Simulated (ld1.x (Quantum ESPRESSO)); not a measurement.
## Pseudopotential generation for Dy: TM, LDA (PZ), scalar-relativistic.

The input file (ld1.x (Quantum ESPRESSO) 7.5):

```
&input
   title='Dy', zed=66., rel=1, dft='PZ', iswitch=3,
   config='[Xe] 4f10 5d0 6s1.75 6p0.25',
   nld=4, rlderiv=3.85, eminld=-2.0, emaxld=5.0, deld=0.02
 /
 &inputp
   pseudotype=2, tm=.true., lloc=0,
   nlcc=.true., rcore=0.60,
   file_pseudopw='Dy.UPF', file_wfcaegen='ae.wfc', file_wfcncgen='nc.wfc', file_beta='beta', file_chi='chi'
 /
4
6P  2  1   0.25   0.00  3.40  3.40  0.0
5D  3  2   0.00   0.00  2.35  2.35  0.0
4F  4  3  10.00   0.00  1.05  1.05  0.0
6S  1  0   1.75   0.00  3.55  3.55  0.0
 &test
   configts(1)='4f10 5d0 6s1.75 6p0.25'
 /
```

Command:

```bash
ld1.x < Dy.in > Dy.out
```

The program printed (shortened: banner, matrices, multipoles, cross overlaps and the repeated all-electron block are left out):

```
[... start of the log left out ...]
     s(6S/6S) =  1.000000  <r> =   4.0297  <r2> =   18.5216  r(max) =   3.3968
     s(6P/6P) =  1.000000  <r> =   5.8034  <r2> =   38.8825  r(max) =   4.7605

     ------------------------ End of All-electron run ------------------------

     --------------------- Generating NC pseudopotential ---------------------

      Generating local pot.: lloc=0, matching radius rcloc =   3.5500

      Computing core charge for nlcc:

       r > 0.61 : true rho core
       r < 0.61 : rho core = a sin(br)/r    a=  89.65  b=   4.00

      Integrated core pseudo-charge :  29.11

      Wfc   6P  rcut= 3.440  Using Troullier-Martins method

      Wfc   5D  rcut= 2.364  Using Troullier-Martins method

      Wfc   4F  rcut= 1.062  Using Troullier-Martins method

     ------------------- End of pseudopotential generation -------------------

     Computing logarithmic derivative in   3.87333

       Warning: n=4, l=3 expected 0 nodes, found 1
       Setting wfc to zero for this iteration
       (This warning will only be printed once per wavefunction)

 %%%%%%%%%%%%%%%%%%%%%%%%%%%%%%%%%%%%%%%%%%%%%%%%%%%%%%%%%%%%%%%%%%%%%%%%%%%%%%
     Error in routine run_pseudo (1):
     Errors in PS-KS equation
 %%%%%%%%%%%%%%%%%%%%%%%%%%%%%%%%%%%%%%%%%%%%%%%%%%%%%%%%%%%%%%%%%%%%%%%%%%%%%%

     stopping ...
```

The run stopped because the pseudo-atom solver did not find the valence states with the expected number of nodes, which is the usual sign of a ghost state.

The run took about 0.67 s on one core of a shared server CPU.
